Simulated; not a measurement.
Input (wB97X/def2-TZVPD):

Input:
```yaml
crystal:
  periodic: [false, false, false]
  atoms:
    - {symbol: Si, position_ang: [-0.59362054, -0.38978868, 0.13906678]}
    - {symbol: O, position_ang: [-1.38242956, -0.10565037, 1.43834126]}
    - {symbol: Cl, position_ang: [-0.37002785, 1.32411421, -1.21525879]}
    - {symbol: Cl, position_ang: [1.50944691, -0.95339394, 0.42386673]}
basis:
  gaussian:
    orbitals: def2-TZVPD
hamiltonian:
  xc: {name: wB97X}
total_charge: -1
magnetization: {spin_polarized: true, initial_magnetization: 1}
```

Output:

```
Functional definition: wB97X
integrals: 0.15 GiB planned
1046 factors; their error is unknown
integrals: 0.18 GiB planned
233 factors; integrals over basis functions are off by at most 3.7e-5 eV
mean field: 1.51 GiB planned
mean field evaluation 1: about -34971.6851 eV, gradient 3.0e1 eV
mean field evaluation 2: about -34965.2413 eV, gradient 5.4e1 eV
mean field evaluation 4: about -34975.5732 eV, gradient 1.6e0 eV
mean field evaluation 8: about -34975.5963 eV, gradient 6.5e-2 eV
mean field evaluation 16: about -34975.6368 eV, gradient 5.4e-4 eV
mean field -34975.63677443 eV, -1285.3309441221 hartree, gradient 3.9e-5 eV, S^2 0.754759; 0 other end points of the search recorded, 0 dependent functions left out
reference -34975.63673348 eV, -1285.3309426172 hartree; 29, 28 occupied and 146, 147 virtual orbitals, 1046 factors
Total energy: -34975.63673348 eV, -1285.3309426172 hartree
```
